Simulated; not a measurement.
Reactions of C₂H₆OZn, SMILES `C[O][Zn][CH3]`.

Program: an electronic-structure code. Geometries: PBE0-D4/def2-TZVP. ΔE: electronic, gas phase. CCSD(T)/CBS adds triple-zeta CCSD(T) − MP2 to the extrapolated MP2 energy (def2 sets, frozen cores). This one scheme is used for every species, atoms too. DFT in def2-TZVPP. Open shells (•) are unrestricted, without spin–orbit coupling. Spin–orbit coupling would lower the free atoms: a little for C, O. Bonds to Mg, Zn are less sure, by a few kJ/mol each and by 10 to 20 or more in all where they break to atoms, as the def2 sets lack core-valence functions. Scalar relativity is left out up to krypton. One conformer a species, not always the lowest. Close contacts that the SMILES don't draw, and that count in the energies: Cl···Zn 2.90 Å in `[CH3][Zn][S][Si](Cl)(Cl)Cl`.

```tsv
reaction	CCSD(T)/CBS(def2) (kJ/mol)
`C[O][Zn][CH3]` + HCl → `C[O][Zn][Cl]` + CH₄	-144
`C[O][Zn][CH3]` → `[CH3][Zn][CH2]O`	?
`C[O][Zn][CH3]` + PH₃ → `[CH3][Zn][PH2]` + CH₃OH	-13
`C[O][Zn][CH3]` + `N=CO` → `[CH3][Zn][O]C=N` + CH₃OH	?
`C[O][Zn][CH3]` + `N=COCF` → `[CH3][Zn][O]C=N` + `COCF`	?
`C[O][Zn][CH3]` + H₂ → `[CH3][ZnH]` + CH₃OH	26
`C[O][Zn][CH3]` + `C=CS[Si](Cl)(Cl)Cl` → `[CH3][Zn][S][Si](Cl)(Cl)Cl` + `C=COC`	-94
`C[O][Zn][CH3]` → 2 C• + 6 H• + O• + Zn (atom)	3417
`C[O][Zn][CH3]` + `CNBF` → `CN(C)BF` + `C[O][ZnH]`	52
`C[O][Zn][CH3]` + `[NH2][Mg][N]([SiH3])[SiH3]` → `[CH3][Zn][N]([SiH3])[SiH3]` + `C[O][Mg][NH2]`	-30
```

Fill in the missing values. (Estimate.)

The program gave: `C[O][Zn][CH3]` → `[CH3][Zn][CH2]O`: +84.6 kJ/mol; `C[O][Zn][CH3]` + `N=CO` → `[CH3][Zn][O]C=N` + CH₃OH: -9.6 kJ/mol; `C[O][Zn][CH3]` + `N=COCF` → `[CH3][Zn][O]C=N` + `COCF`: -54.9 kJ/mol.

Largest T1 diagnostic: 0.017, for Zn (atom).

Wall times of runs on species here (2 to 14 atoms): PBE0-D4/def2-TZVPP single point (23 runs), 0.05 to 23 s each on 2 to 4 threads, plus one NVIDIA H100 GPU for 3 of the runs; PBE0-D4/def2-TZVP vibrational analysis (21 runs), 0.15 s to 4.4 min each on 2 to 4 threads, plus one NVIDIA H100 GPU for 4 of the runs. They ran on various AMD EPYC, Arm Neoverse and Intel Xeon processors (where recorded). Some hosts and some GPUs were shared, and the program was a development build.
